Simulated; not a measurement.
Reactions of `C[SiH](Cl)S[SiH2]Cl`.

Isolated molecules relaxed with PBE0-D4/def2-TZVP; ΔE leaves out vibrations. CBS: MP2 limit from def2 TZ/QZ plus the TZ coupled-cluster correction, frozen cores. This one scheme is used for every species. Functionals use def2-TZVPP. For Ge, Se outer-core shells are correlated without core-valence functions, which leaves a few kJ/mol of doubt a bond. Scalar relativity is left out up to krypton. Each species was taken in one conformer, which may not be the lowest.

| reaction | PBE0-D4 (kJ/mol) | MP2/CBS(def2) (kJ/mol) | ωB97X-V (kJ/mol) |
| --- | --- | --- | --- |
| `C[SiH](Cl)S[SiH2]Cl` → `C[SiH2]S[SiH](Cl)Cl` | 4 | 5 | 5 |
| `C[SiH](Cl)S[SiH2]Cl` + ethylene → `C=C[SiH](Cl)S[SiH2]Cl` + CH₄ | -10 | -12 | -8 |
| `C[SiH](Cl)S[SiH2]Cl` + `C=CS` → `C=C(S)[SiH2]Cl` + `C[SiH](S)Cl` | 65 | 65 | 62 |
| `C[SiH](Cl)S[SiH2]Cl` + H–F → `F[SiH](Cl)S[SiH2]Cl` + CH₄ | -124 | -126 | -135 |
| `C[SiH](Cl)S[SiH2]Cl` + `C[SeH]` → `C[Se][SiH2]Cl` + `C[SiH](S)Cl` | 2 | 2 | 3 |
| `C[SiH](Cl)S[SiH2]Cl` + `[OH][Ge]([OH])([SiH3])[Cl]` → `C[O][Ge]([OH])([SiH3])[Cl]` + `Cl[SiH2]S[SiH2]Cl` | 111 | 119 | 106 |
| `C[SiH](Cl)S[SiH2]Cl` + NH₃ → `C[SiH](N)Cl` + `S[SiH2]Cl` | 13 | 16 | 5 |

(1) Give the CCSD(T)/CBS values in the same order. (Estimate.)

Largest T1 diagnostic: 0.012, for `C[O][Ge]([OH])([SiH3])[Cl]`.

Results:

(1) The program gave: 5, -9, 62, -129, 1, 111, 9 kJ/mol.

Wall-clock times of runs on species here: PBE0-D4/def2-TZVP vibrational analysis (11 runs), 1.2 s to 3.6 min each. They ran on 2 to 4 threads of various AMD EPYC, Arm Neoverse and Intel Xeon processors (where recorded), plus one NVIDIA H100 GPU for one of the runs. Some shared hosts and GPUs; development build.
